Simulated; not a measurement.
An input meant for K₂Cl₂ (charge 0, singlet).

```yaml
crystal:
  periodic: [false, false, false]
  atoms:
    - {symbol: K, position_ang: [0.892121, -1.720776, 0.320327]}
    - {symbol: K, position_ang: [-0.892133, 1.720777, -0.320271]}
    - {symbol: Cl, position_ang: [1.019610, 0.834685, 1.650080]}
    - {symbol: Cl, position_ang: [-1.019587, -0.834677, -1.650135]}
basis:
  gaussian: {orbitals: pcseg-2, final_grid: {core_spheres: 1, valence_spheres: 1, degree: 1}}
hamiltonian: {xc: {name: wB97M-V}}
scf: {omitted_lower_state_checks: [starts]}
output: {forces: true}
```

```sh
$ dft run in.yaml --threads 4 --pin off --events-out ev --progress --plain --max-ram 3916MiB
```

It prints (some lines left out):

```
Functional definition: wB97M-V
1036 factors; integrals over basis functions are off by at most 4.5e-4 eV
242 factors; integrals over basis functions are off by at most 3.5e-5 eV
mean field evaluation 1: about -57697.3666 eV, gradient 2.8e1 eV
mean field evaluation 2: about -57698.8469 eV, gradient 2.2e1 eV
mean field evaluation 4: about -57699.7377 eV, gradient 2.0e-1 eV
mean field evaluation 8: about -57819.7283 eV, gradient 3.5e1 eV
mean field evaluation 16: about -57824.1119 eV, gradient 5.5e-1 eV
mean field evaluation 32: about -57824.1214 eV, gradient 1.2e-4 eV
a density is far from that of the atoms, so the factors are made again for it
1148 factors; integrals over basis functions are off by at most 2.9e-4 eV
268 factors; integrals over basis functions are off by at most 2.6e-5 eV
mean field -57824.12139595 eV, -2124.9972667038 hartree, gradient 2.4e-5 eV, S^2 0.000000; 0 other end points of the search recorded, 0 dependent functions left out
reference -57824.12153416 eV, -2124.9972717832 hartree; 36, 36 occupied and 98, 98 virtual orbitals, 1148 factors
Total energy: -57824.12153416 eV, -2124.9972717832 hartree
Atom 0 at     0.892121    -1.720776     0.320327 Å, force     0.539913    -1.059521     0.185615 eV/Å
Atom 1 at    -0.892133     1.720777    -0.320271 Å, force    -0.540339     1.059358    -0.186074 eV/Å
Atom 2 at     1.019610     0.834685     1.650080 Å, force     0.856680     0.716633     1.393393 eV/Å
Atom 3 at    -1.019587    -0.834677    -1.650135 Å, force    -0.856254    -0.716470    -1.392934 eV/Å
Dipole moment:    -0.000002     0.000008     0.000093 e Å
Checks for a lower state left out: starts
```

Task: Something in this input is off. What?

Result: The integration grid is far too coarse. Self-consistency was reached. The result belongs to that input, not to the species as meant.

Cost: the calculation behind this (4 atoms in its input) took 26 s of wall time on 4 threads of AMD EPYC 7R43. The host was shared, and the program was a development build.
